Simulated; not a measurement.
Valence configurations of Fm+ (all share [Rn]). Calculated with a radial shooting solver on a logarithmic mesh with Libxc functionals: non-relativistic Kohn-Sham, PBEsol, spin-unpolarised, spherical densities, point nucleus; relativity is left out, which matters for an element this heavy. Energies are relative to 5f12 7s1; eigenvalues in eV.

| valence | E (eV) | e(5f) | e(6d) | e(7p) | e(7s) |
|---|---|---|---|---|---|
| 5f13 | -9.110 | -12.106 | - | - | - |
| 5f12 7s1 | 0.000 | -19.965 | - | - | -7.857 |
| 5f12 6d0.5 7s0.5 | 0.176 | -18.741 | -6.826 | - | -7.298 |
| 5f12 6d1 | 0.469 | -17.591 | -6.058 | - | - |
| 5f12 7s0.5 7p0.5 | 1.294 | -20.508 | - | -5.553 | -8.133 |
| 5f11.5 7s1 7p0.5 | 8.274 | -24.528 | - | -6.109 | -8.961 |
| 5f11 7s2 | 15.334 | -28.128 | - | - | -9.472 |
| 5f11 7s1 7p1 | 18.442 | -29.111 | - | -6.838 | -9.957 |
| 5f10 6d0.5 7s0.5 7p2 | 42.871 | -36.926 | -14.695 | -7.803 | -11.309 |
| 5f10 7s1 7p2 | 44.680 | -38.378 | - | -8.122 | -11.770 |

NIST lists [Rn] 5f12 7s1 as the ground configuration; this level of theory puts 5f13 lower, by 9.110 eV. The energies are those of spherical spin-averaged densities, not of single terms. Relativity is left out, which favours d and f over s occupation in heavy atoms.

Time and hardware: 10 timed runs behind this needed 0.12 to 0.14 s of wall time each (median 0.13 s), on one thread (processor not recorded).
